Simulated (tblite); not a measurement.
Compound: C₈H₇Cl.
SMILES with atom numbers: `[CH2:1]=[C:2]1[CH:3]=[CH:4][CH:5]=[CH:6][CH:7]=[C:8]1[Cl:9]` (hydrogens: H10, H11 on C1; H12 on C3; H13 on C4; H14 on C5; H15 on C6; H16 on C7)

Computed with GFN2-xTB (tblite), gas phase: Langevin dynamics at 600 K from the optimised GFN2-xTB geometry, time step 0.5 fs, friction 0.01 fs⁻¹, 2000 steps.

The start geometry, which sets the zero of energy:
```
atom  x, y, z in Å
C1      2.340   -0.794    0.356
C2      1.127   -0.370   -0.019
C3      0.095   -1.335   -0.381
C4     -1.240   -1.236   -0.284
C5     -2.020   -0.131    0.194
C6     -1.622    1.151    0.312
C7     -0.344    1.699   -0.031
C8      0.825    1.052   -0.187
Cl9     2.189    2.024   -0.645
H10     3.133   -0.113    0.606
H11     2.556   -1.844    0.448
H12     0.498   -2.275   -0.738
H13    -1.818   -2.108   -0.563
H14    -3.049   -0.364    0.435
H15    -2.351    1.881    0.638
H16    -0.327    2.775   -0.151
```

Question: These frames come from the run, each turned onto the start geometry. Order them by potential energy, lowest first.
A.
```
atom  x, y, z in Å
C1      2.388   -0.819    0.098
C2      1.119   -0.392   -0.082
C3      0.071   -1.385   -0.136
C4     -1.285   -1.302   -0.069
C5     -2.016   -0.069    0.172
C6     -1.708    1.231    0.051
C7     -0.389    1.748    0.038
C8      0.796    1.034    0.012
Cl9     2.262    2.047   -0.021
H10     3.172   -0.118    0.138
H11     2.769   -1.812   -0.100
H12     0.560   -2.318   -0.286
H13    -1.898   -2.261   -0.208
H14    -3.114   -0.241    0.092
H15    -2.549    1.899    0.127
H16    -0.186    2.766    0.163
```
B.
```
atom  x, y, z in Å
C1      2.237   -0.789   -0.353
C2      1.203   -0.350    0.255
C3      0.135   -1.304    0.367
C4     -1.236   -1.317    0.032
C5     -2.036   -0.092   -0.209
C6     -1.663    1.196    0.073
C7     -0.284    1.719    0.092
C8      0.821    1.058    0.382
Cl9     2.268    1.931    0.442
H10     2.936   -0.160   -0.891
H11     2.530   -1.803   -0.367
H12     0.609   -2.205    0.663
H13    -1.742   -2.227   -0.388
H14    -3.080   -0.318   -0.363
H15    -2.497    1.837    0.122
H16    -0.206    2.834    0.132
```
C.
```
atom  x, y, z in Å
C1      2.279   -0.796    0.425
C2      1.050   -0.357    0.062
C3     -0.011   -1.296   -0.336
C4     -1.323   -1.253   -0.347
C5     -2.052   -0.171    0.202
C6     -1.628    1.128    0.257
C7     -0.385    1.633   -0.122
C8      0.831    1.067   -0.059
Cl9     2.237    2.092   -0.450
H10     3.179   -0.108    0.569
H11     2.582   -1.784    0.347
H12     0.497   -2.159   -0.854
H13    -1.826   -2.215   -0.577
H14    -2.955   -0.431    0.640
H15    -2.247    1.995    0.580
H16    -0.236    2.663   -0.348
```
D.
```
atom  x, y, z in Å
C1      2.289   -0.692   -0.727
C2      1.121   -0.390   -0.194
C3      0.043   -1.298    0.369
C4     -1.259   -1.205    0.238
C5     -2.022   -0.141   -0.308
C6     -1.544    1.109   -0.351
C7     -0.354    1.664    0.240
C8      0.744    0.937    0.364
Cl9     2.175    1.648    1.523
H10     2.973    0.147   -0.920
H11     2.776   -1.640   -0.859
H12     0.287   -2.330    0.613
H13    -1.793   -1.921    0.822
H14    -2.937   -0.370   -0.655
H15    -2.156    1.886   -0.802
H16    -0.350    2.606    0.637
```
E.
```
atom  x, y, z in Å
C1      2.391   -0.754   -0.334
C2      1.115   -0.446   -0.085
C3      0.112   -1.409    0.306
C4     -1.235   -1.288   -0.036
C5     -2.028   -0.072   -0.211
C6     -1.637    1.236   -0.122
C7     -0.357    1.633    0.385
C8      0.840    1.059    0.171
Cl9     2.313    1.999    0.469
H10     3.185    0.021   -0.510
H11     2.580   -1.820   -0.644
H12     0.485   -2.273    0.638
H13    -1.935   -2.218    0.145
H14    -3.037   -0.307   -0.471
H15    -2.443    1.964   -0.286
H16    -0.357    2.685    0.572
```

Answer: A (0.655 eV), C (0.798 eV), E (1.108 eV), D (1.297 eV), B (1.598 eV).

In the order of the answer:

```tsv
t (fs)	E above start (eV)	largest force (eV/Å)	rms force component (eV/Å)	rms distance from start (Å)	rms bond change (Å)	bond most changed (Å)
275	0.655	2.84	0.791	0.372	0.028	C4–H13 +0.063
150	0.798	3.61	1.000	0.143	0.033	C1–H10 +0.067
775	1.108	5.45	1.329	0.793	0.047	C4–H13 +0.094
600	1.297	3.31	1.263	1.118	0.068	C8–Cl9 +0.237
800	1.598	5.24	1.436	0.751	0.036	C3–C4 +0.069
```

What follows is the cost of the whole dynamics run. The run took 17 s wall on Intel Xeon Platinum 8488C, one thread, shared host with 96 logical CPUs at a one-minute load of 16, and the process peaked at 0.18 GiB of memory.
